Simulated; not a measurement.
Ideal-gas functions of CH$_{4}$BFO, SMILES `OBCF` at 500 K and 1 bar, from a frequency run at PBE0-D4/def2-TZVP.

Molar mass 61.85 g/mol, point group Cs (symmetry number 1), electronic degeneracy 1, moments of inertia 13.492, 135.475, 145.853 u Å². Harmonic wavenumbers (cm⁻¹, unscaled): 87, 260, 446, 493, 724, 894, 991, 1007, 1091, 1194, 1251, 1300, 1441, 1454, 2597, 3022, 3062, 3892.

Use S(trans) = R[1.5 ln M + 2.5 ln T − 1.1517]; rotational temperatures θ = 24.2544 K / I; S(rot) = R[ln(√π/σ · √(T³/θAθBθC)) + 1.5]; for each mode x = 1.438777 ν̃/T, S = R[x/(eˣ − 1) − ln(1 − e⁻ˣ)] and H = RT x/(eˣ − 1); 1 cm⁻¹ = 0.0119627 kJ/mol; R = 8.31446 J/(mol·K).

Q: By hand: the entropy, in J/(mol·K).

A: Translation 171.0. Rotation: θ = 1.7977, 0.179, 0.1663 K, giving 106.9. Vibration, mode by mode: 19.85, 10.92, 6.79, 6.07, 3.57, 2.43, 1.95, 1.88, 1.55, 1.22, 1.07, 0.96, 0.69, 0.67, 0.04, 0.01, 0.01, 0.00, in all 59.7. Electronic 0.0. Sum 337.6 J/(mol·K).

Q: By hand: H − E and G − E in kJ/mol, counted from the electronic energy.

A: Zero-point energy ½ × 25206 × 0.0119627 = 150.8; thermal vibration 16.4; translation, rotation and pV give 4 RT = 16.6. H − E = 183.8 kJ/mol, and G − E = 183.8 − 500 × 337.6/1000 = 15.0 kJ/mol.

Vibration gives 18 % of the entropy, 19.9 J/(mol·K) of it from the mode under 150 cm⁻¹: soft modes count most, and the harmonic formula is weakest for them. The sum counts one conformer and one mirror image; others add a mixing term.

Wall-clock times of runs on this molecule (8 atoms): PBE0-D4/def2-TZVP relaxation, 21 s; PBE0-D4/def2-TZVP vibrational analysis, 84 s. They ran on 2 threads of Arm Neoverse V1. The hosts were shared, and the program was a development build.
